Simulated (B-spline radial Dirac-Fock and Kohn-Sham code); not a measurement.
Z = 111 (roentgenium), transition energy 200 keV. Calculated with an atomic code on a B-spline grid, using a Dirac-Hartree-Slater potential of the neutral atom with a Latter tail (no hole, which puts coefficients of high multipoles low close above an edge), finite nucleus with surface currents. Subshells that would emit electrons below 1 keV are left out.

Q: A pure transition shows α(K) = 0.0862, L1/L2 = 0.140 and L1/L3 = 0.454. What is its multipolarity?
A. E4
B. M1
C. E1
D. M2
E. E3
F. M4
G. M3
H. E2

A: H. For comparison, α(K), L1/L2, L1/L3 are E1 0.0936, 1.33, 2.79; E3 0.0442, 0.106, 0.487; E4 0.0141, 0.0905, 0.460; M1 13.8, 4.98, 511; M2 26.8, 6.03, 6.98; M3 16.8, 4.95, 1.13; M4 5.61, 4.12, 0.440.
